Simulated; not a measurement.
Results of a calculation; reference values are marked as such.
Bk13+, configuration [Hg] 5f2 6p2 (the NIST ground configuration). Level of theory: Dirac Kohn-Sham, relativistic LDA (MacDonald-Vosko exchange, VWN5 correlation), spin-unpolarised, spherical densities, finite nucleus; open shells fill j = l - 1/2 first; Fermi nuclear charge, rms radius 5.82 fm (estimated from 0.836 A^(1/3) + 0.57 fm) (a radial shooting solver on a logarithmic mesh with Libxc functionals).

Radial electron density D(r) = 4 pi r^2 rho(r):

r (bohr)   D(r) (e/bohr)
0.0007966          22.68
0.001054           32.26
0.001406           45.48
0.001875           62.58
0.002481           82.83
0.003309           106.2
0.004413           129.2
0.005839           146.7
0.007788           154.5
0.01039            149.7
0.01374            138.7
0.01833            135.6
0.02445            153.7
0.03235            181.5
0.04315            187.5
0.05755            163.3
0.07614            158.0
0.1016             184.2
0.1355             166.1
0.1792             121.0
0.239              132.5
0.3188             122.2
0.4252             65.91
0.5626             46.20
0.7504             35.79
1.001              18.53
1.324              7.271
1.766              1.417
2.356            0.08140
3.117           0.001025

D(r) has 4 maxima, at r = 0.00804, 0.0392, 0.109, 0.267 bohr, and minima at 0.0168, 0.0686, 0.193 bohr, inside which lie 2.10, 10.82, 30.20 electrons.

Run time: the calculation behind this took 0.17 s of wall time on one thread (processor not recorded).
